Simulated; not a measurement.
`C[O][In]([SH])[O]C` + CH₃OH → `C[O][In]([O]C)[O]C` + H₂S  (ligand exchange at the In–S bond)

Calculated with an electronic-structure code (gas phase, PBE0-D4/def2-TZVP geometries, no zero-point term in ΔE). CCSD(T)/CBS adds triple-zeta CCSD(T) − MP2 to the extrapolated MP2 energy (def2 sets, frozen cores). This one scheme is used for every species. DFT in def2-TZVPP. Elements past krypton have def2 core potentials. For In outer-core shells are correlated without core-valence functions, which leaves a few kJ/mol of doubt a bond. Each species was taken in one conformer, which may not be the lowest.

`C[O][In]([SH])[O]C`:

Cartesian coordinates in Å:
```
C 2.457 0.818 -1.037
O 2.164 0.596 0.323
In 0.388 -0.026 0.892
S -0.147 -0.538 3.135
O -0.932 -0.148 -0.580
C -2.259 -0.546 -0.358
H 2.707 -0.115 -1.557
H 3.328 1.479 -1.095
H 1.636 1.296 -1.586
H -1.416 -0.845 2.812
H -2.801 -0.489 -1.308
H -2.786 0.099 0.358
H -2.338 -1.581 0.002
```

CH₃OH:

```xyz
6

C     0.191    0.294    0.062
O    -0.964   -0.509   -0.021
H    -0.130    1.281    0.397
H     0.691    0.410   -0.908
H     0.918   -0.092    0.787
H    -0.705   -1.384   -0.317
```

`C[O][In]([O]C)[O]C`:

```xyz
16

C    -2.299   -1.045    1.558
O    -1.670   -1.007    0.300
In   -0.001   -0.001    0.000
O     0.834    0.018   -1.786
C     0.271   -0.671   -2.877
O     0.837    0.986    1.488
C     2.028    1.716    1.318
H    -2.617   -0.053    1.903
H    -3.194   -1.669    1.470
H    -1.662   -1.481    2.338
H    -0.733   -0.311   -3.134
H     0.916   -0.510   -3.747
H     0.204   -1.753   -2.706
H     2.870    1.087    1.004
H     1.927    2.528    0.587
H     2.289    2.166    2.282
```

H₂S:

Cartesian coordinates in Å:
```
S 0.124 0.398 -0.458
H -0.280 -0.880 -0.422
H 0.157 0.482 0.880
```

CCSD(T)/CBS gives +74.5 kJ/mol.

**Question.** Another level gave +73.9 kJ/mol. Which?
A. ωB97X-V/def2-TZVPP
B. BLYP-D4/def2-TZVPP
C. PBE-QIDH/def2-TZVPP
D. ωB97M-V/def2-TZVPP

**Answer.** A. ωB97X-V 73.9, PBE-QIDH 83.2, ωB97M-V 78.3, BLYP-D4 67.4 kJ/mol.

Largest T1 diagnostic among the species: 0.017.

At CCSD(T), def2-SVP lies −9.5 kJ/mol from the extrapolated value and def2-TZVPP −0.7 kJ/mol. Leaving LDA and LC-ωPBE aside and taking each functional with its dispersion term where it has one, the values, not all of them listed here, spread over 17.2 kJ/mol, from BLYP-D4 to HSE06-D4. LDA lies +5.2 kJ/mol from PBE without D4.

CCSD(T)/CBS has its own doubt, a few kJ/mol and more with outer-core shells, so smaller differences from it don't rank the levels.

Wall times of runs on species here (3 to 16 atoms): CCSD(T)/def2-SVP single point (4 runs), 0.15 to 2.4 s each on 2 threads, plus one NVIDIA H100 GPU for 2 of the runs; LC-wPBE/def2-TZVPP single point (2 runs), 2.8 to 3.6 s each on one NVIDIA H100 GPU, with 2 threads; wB97M-V/def2-TZVPP single point (4 runs), 0.7 to 6 s each on 2 threads, plus one NVIDIA H100 GPU for 2 of the runs; PBE0-D4/def2-TZVP vibrational analysis (4 runs), 2.9 s to 3.6 min each on 2 threads, plus one NVIDIA H100 GPU for 2 of the runs. The processor was AMD EPYC 7R13 (where recorded). Some hosts and some GPUs were shared, so the times are rough. The program was a development build.
